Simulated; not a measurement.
All-electron atom: Sc+ in [Ar] 3d1 4s1. All-electron calculation, scalar-relativistic Kohn-Sham, SCAN, spin-unpolarised, spherical densities, finite nucleus; meta-GGA in the generalised Kohn-Sham scheme; Fermi nuclear charge, rms radius 3.5459 fm. Program: a radial shooting solver on a logarithmic mesh with Libxc functionals.

Unscreened Slater integrals over Kohn-Sham orbitals (hartree).

F0(3d,3d): 0.54578
F2(3d,3d): 0.24437
F4(3d,3d): 0.15053
F0(3d,4s): 0.31959
G2(3d,4s): 0.059762
F0(3d,3p): 0.63804
F2(3d,3p): 0.29103
G1(3d,3p): 0.36173
G3(3d,3p): 0.21548
F0(3d,3s): 0.65740
G2(3d,3s): 0.26874
F0(4s,4s): 0.26329
F0(4s,3p): 0.33521
G1(4s,3p): 0.021161
F0(4s,3s): 0.33749
G0(4s,3s): 0.014439
F0(3p,3p): 0.77506
F2(3p,3p): 0.38983
F0(3p,3s): 0.80480
G1(3p,3s): 0.53564
F0(3s,3s): 0.83822

Derived for the open shells (J is the average intra-shell exchange parameter used in DFT+U). 3d: Racah B = F2/49 - 5 F4/441 = 0.003280 hartree, C = 35 F4/441 = 0.01195 hartree, C/B = 3.64, F4/F2 = 0.616, J = (F2 + F4)/14 = 0.02821 hartree.

Time and hardware: the calculation behind this took 0.14 s of wall time on one thread (processor not recorded).
